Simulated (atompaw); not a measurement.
## Pseudopotential generation for Sr (Z = 38): PAW (atompaw), PBE, scalar-relativistic.

The input file (atompaw 4.2.0.5):

```
Sr 38
GGA-PBE scalarrelativistic loggrid 1500 logderivrange -5 5 251
5 5 4 0 0 0
5 0 1.75
5 1 0
4 2 0
0 0 0
c
c
c
v
v
c
c
v
v
c
v
3
2.95 2.35 2.45 2.90
n
n
y
2.25
n
y
0.05
y
1.1
n
modrrkj vanderbiltortho sinc
4 0.5 vpsmatchnc
2.20
2.95
2.20
2.95
2.95
2.95
2.95
2.95
PWSCFOUT
UPFDX 0.0125d0 UPFXMIN -7.d0 UPFZMESH 38.d0
END
```

Command:

```bash
atompaw < Sr.input > Sr.log
```

Resulting log (summary file):

```
[... start of the log left out ...]
         rc =    2.9743218533088038
        irc =         1114
   rc_shape =    2.3625261248323404
    rc_vloc =    2.4654567563122800
    rc_core =    2.9240162323956866
   Vloc: VPS match (norm-conservation) with l= 4;e=   5.0000E-01
   Projector type: modified RKKJ projectors + Vanderbilt ortho.
   Sinc^2 compensation charge shape zeroed at   2.3625E+00

 Number of basis functions     8
 No.   n  nodes  l      Energy         Cp coeff         Occ
  1    4    3    0   -0.3113376E+01 -0.1390973E+01  0.2000000E+01
  2    5    4    0   -0.3433369E+00 -0.2081440E+02  0.1750000E+01
  3    4    2    1   -0.1784175E+01 -0.2165264E+01  0.6000000E+01
  4    5    3    1   -0.1656504E+00 -0.6557577E+02  0.0000000E+00
  5    4    1    2   -0.1871198E+00 -0.8780061E+00  0.0000000E+00
  6  999    2    2    0.2250000E+01  0.4830748E+00  0.0000000E+00
  7  999    0    3    0.5000000E-01 -0.8639332E+02  0.0000000E+00
  8  999    1    3    0.1100000E+01 -0.7542822E+00  0.0000000E+00

 Eigenvalues of overlap operator (in the basis of projectors):
    1       -2.49433110E+02
    2        6.92971447E-01
    3        1.10721623E+00
    4        4.43088528E+00
    5        1.05332465E+01
    6        5.29777453E+01
    7        5.80455977E+01
    8        1.86055819E+03

The overlap operator has at least one negative eigenvalue!
It might be not positive definite...
Program is stopping.
This probably means that your projectors are too similar
or that your PAW basis is incomplete.
Advice: try to change your input parameters (f.i. : reference energies).
```

The run stopped because the overlap operator built from these waves and projectors is not positive definite.

The run took about 5.7 s on one core of a shared server CPU.
